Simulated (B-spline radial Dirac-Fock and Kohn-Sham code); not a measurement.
## Electron momentum distribution of Mt⁷⁴⁺: Compton profiles

System: Mt⁷⁴⁺, [Ar] 3d10 4s2 4p5 (predicted ground configuration).

Calculated with a radial B-spline solver, using the impulse approximation on configuration-average Dirac-Fock orbitals. pz is in atomic units of momentum; subshell profiles are per electron, for a selection of subshells; open shells are spread over both j values by their weights.

| pz | J total | J 2p3/2 | J 3p1/2 | J 4p1/2 | J 4p3/2 |
| --- | --- | --- | --- | --- | --- |
| 0 | 0.9724 | 0.0125 | 0.0252 | 0.0471 | 0.0522 |
| 0.62 | 0.9702 | 0.0125 | 0.0252 | 0.0471 | 0.0522 |
| 0.9 | 0.9677 | 0.0125 | 0.0252 | 0.0470 | 0.0522 |
| 1.3 | 0.9626 | 0.0125 | 0.0252 | 0.0470 | 0.0521 |
| 1.9 | 0.9514 | 0.0125 | 0.0252 | 0.0469 | 0.0519 |
| 2.7 | 0.9299 | 0.0125 | 0.0252 | 0.0465 | 0.0512 |
| 3.9 | 0.8842 | 0.0124 | 0.0251 | 0.0448 | 0.0484 |
| 5.6 | 0.7982 | 0.0124 | 0.0248 | 0.0395 | 0.0403 |
| 8.1 | 0.6589 | 0.0124 | 0.0237 | 0.0267 | 0.0235 |
| 12 | 0.4986 | 0.0122 | 0.0198 | 0.00951 | 0.00755 |
| 17 | 0.3705 | 0.0115 | 0.0128 | 0.00453 | 0.00575 |
| 24 | 0.2239 | 0.00992 | 0.00484 | 0.00352 | 0.00271 |
| 35 | 0.1045 | 0.00660 | 0.00108 | 0.000664 | 0.000487 |
| 51 | 0.04323 | 0.00289 | 0.000868 | 0.000260 | 0.000386 |
| 73 | 0.01703 | 0.000821 | 0.000515 | 0.000179 | 0.000133 |
| 110 | 0.005928 | 0.000118 | 0.000145 | 5.20e-05 | 1.84e-05 |

J(0) = 0.9724. The 4p3/2 subshell gives the largest part, 18 %.

Mean momentum ⟨p⟩ by subshell (a.u.): 1s1/2 163, 2s1/2 57.6, 2p1/2 73.4, 2p3/2 50.8, 3s1/2 27.7, 3p1/2 32.8, 3p3/2 26.2, 3d3/2 31.2, 3d5/2 29.6, 4s1/2 16.8, 4p1/2 18.8, 4p3/2 16.4.
